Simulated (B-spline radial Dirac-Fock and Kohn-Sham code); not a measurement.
EELS cross sections of the Am M5 edge

System: atomic americium, [Rn] 5f7 7s2. Method: the first Born approximation with generalised oscillator strengths from a Dirac-Hartree-Slater potential (longitudinal and transverse terms; continuum final states only, so no white lines or fine structure). Computed with an atomic code on a B-spline grid. The edge is taken at 3890.0 eV (tabulated value).

Edge shape dσ/dE in barn per eV:

| E − edge (eV) | 60 kV, 10 mrad | 80 kV, 100 mrad | 100 kV, 20 mrad |
| --- | --- | --- | --- |
| 1 | 0.00861 | 0.257 | 0.0467 |
| 3 | 0.0151 | 0.411 | 0.0821 |
| 6 | 0.0253 | 0.661 | 0.138 |
| 10 | 0.0380 | 0.975 | 0.208 |
| 15 | 0.0486 | 1.24 | 0.266 |
| 20 | 0.0534 | 1.36 | 0.293 |
| 30 | 0.0558 | 1.43 | 0.307 |
| 40 | 0.0564 | 1.45 | 0.310 |
| 50 | 0.0562 | 1.45 | 0.309 |
| 65 | 0.0549 | 1.42 | 0.302 |
| 80 | 0.0533 | 1.39 | 0.294 |
| 100 | 0.0517 | 1.37 | 0.286 |
| 125 | 0.0498 | 1.33 | 0.276 |
| 150 | 0.0480 | 1.30 | 0.267 |
| 200 | 0.0448 | 1.24 | 0.250 |
| 250 | 0.0418 | 1.18 | 0.235 |
| 300 | 0.0392 | 1.13 | 0.221 |

For the first setting the maximum lies 40 eV above the edge, a delayed edge: the centrifugal barrier keeps slow electrons of high angular momentum away from the core. The intensity 300 eV above the edge is 69 % of the maximum.
